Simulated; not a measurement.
Stepwise reaction of `CC1=CC(C(F)(F)F)=[O+][Ti-]([OH])([OH])([Cl])[O]1` with hydrogen chloride, as a gas-phase model of exchange steps in deposition or etching. ΔE in kJ/mol.

Program: an electronic-structure code. Geometries: PBE0-D4/def2-TZVP. ΔE: electronic, gas phase. CCSD(T)/CBS adds triple-zeta CCSD(T) − MP2 to the extrapolated MP2 energy (def2 sets, frozen cores). This one scheme is used for every species. DFT in def2-TZVPP. B3LYP here is the variant with VWN-RPA as its local correlation; programs differ in this. For Ti outer-core shells are correlated without core-valence functions, which leaves a few kJ/mol of doubt a bond. Scalar relativity is left out up to krypton. Each species was taken in one conformer, which may not be the lowest.

```csv
step,reaction,PBE-D4,B3LYP-D4,ωB97M-V,CCSD(T)/CBS
1,`CC1=CC(C(F)(F)F)=[O+][Ti-]([OH])([OH])([Cl])[O]1` + HCl → `CC1=CC(C(F)(F)F)=[O+][Ti-]([OH])([Cl])([Cl])[O]1` + H₂O,-18.3,-16.9,-13.1,-21.5
```

Task: Give the row of step 2, `CC1=CC(C(F)(F)F)=[O+][Ti-]([OH])([Cl])([Cl])[O]1` + HCl → `CC1=CC(C(F)(F)F)=[O+][Ti-]([Cl])([Cl])([Cl])[O]1` + H₂O. (Estimate.)

Result: Computed: 
```
step                                                                                                             reaction  PBE-D4  B3LYP-D4  ωB97M-V  CCSD(T)/CBS
   2  `CC1=CC(C(F)(F)F)=[O+][Ti-]([OH])([Cl])([Cl])[O]1` + HCl → `CC1=CC(C(F)(F)F)=[O+][Ti-]([Cl])([Cl])([Cl])[O]1` + H₂O   -21.4     -18.1    -12.3        -20.2
```

Task: By hand: ΔE of the 2 steps together at CCSD(T)/CBS.

Result: (-21.5) + (-20.2) = -41.7 kJ/mol, or -20.9 kJ/mol a step.

In ΔE the steps differ by no more than 1.3 kJ/mol. All are downhill at CCSD(T)/CBS. PBE-D4 differs from CCSD(T)/CBS by -1.2 to 3.2 kJ/mol a step. Isolated molecules leave out the surface, adducts and barriers. Largest T1 diagnostic: 0.022.

Wall times of runs on species here (2 to 20 atoms): PBE0-D4/def2-TZVP vibrational analysis (2 runs), 0.8 to 1.5 s each on 2 threads; CCSD(T)/def2-TZVPP single point (5 runs), 0.25 s to 1.8 min each on 2 to 11 threads, plus one NVIDIA H100 GPU for 3 of the runs. The processor was AMD EPYC 7R13 (where recorded). Some hosts were shared with other jobs. The program was a development build.
